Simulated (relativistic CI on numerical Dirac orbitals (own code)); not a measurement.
**Pa⁴⁺ (5f) in a crystal field**

Calculated by Dirac-Coulomb-Breit CI, orbitals from a KLI potential per configuration, QED by a radiative potential, one configuration in a parametric crystal field, unscaled Slater integrals (own radial code).

Field parameters in Wybourne normalisation; cubic f-shell fields have B⁴₄ = √(5/14) B⁴₀ and B⁶₄ = −√(7/2) B⁶₀. The field is a parameter set, without covalency.

S and J are read from ⟨S²⟩ = S(S + 1) and ⟨J²⟩ = J(J + 1) of each level; they are not fictitious spins.

Oh, B40 = 4610, B60 = 350 cm⁻¹, the lowest 5 levels:

```tsv
E (cm⁻¹)	Degeneracy	Irrep	S	J
0.0	2	Γ7	0.50	2.51
1287	4	Γ8	0.50	2.52
5451	2	Γ7	0.50	3.49
6564	4	Γ8	0.50	3.49
7349	2	Γ6	0.50	3.50
```

Principal g values of the ground doublet: 1.26, 1.26, 1.26.

C2v, B20 = 320, B22 = -170, B40 = -820, B42 = -1350, B44 = 1750, B60 = 20, B62 = -170, B64 = -240, B66 = 1630 cm⁻¹, the lowest 7 levels:

| E (cm⁻¹) | Degeneracy | S | J |
| --- | --- | --- | --- |
| 0.0 | 2 | 0.50 | 2.50 |
| 526 | 2 | 0.50 | 2.51 |
| 814 | 2 | 0.50 | 2.51 |
| 5482 | 2 | 0.50 | 3.50 |
| 5803 | 2 | 0.50 | 3.49 |
| 6221 | 2 | 0.50 | 3.50 |
| 6545 | 2 | 0.50 | 3.50 |

Principal g values of the ground doublet: 0.16, 1.74, 2.02.

The next free-ion level lies 5501 cm⁻¹ above the lowest; the field splits the ground level into components whose J stays near 5/2 as long as their spread is small against that gap.

Levels of this model without a field, named by their leading LS term: 2F°_5/2 0, 2F°_7/2 5501 cm⁻¹.
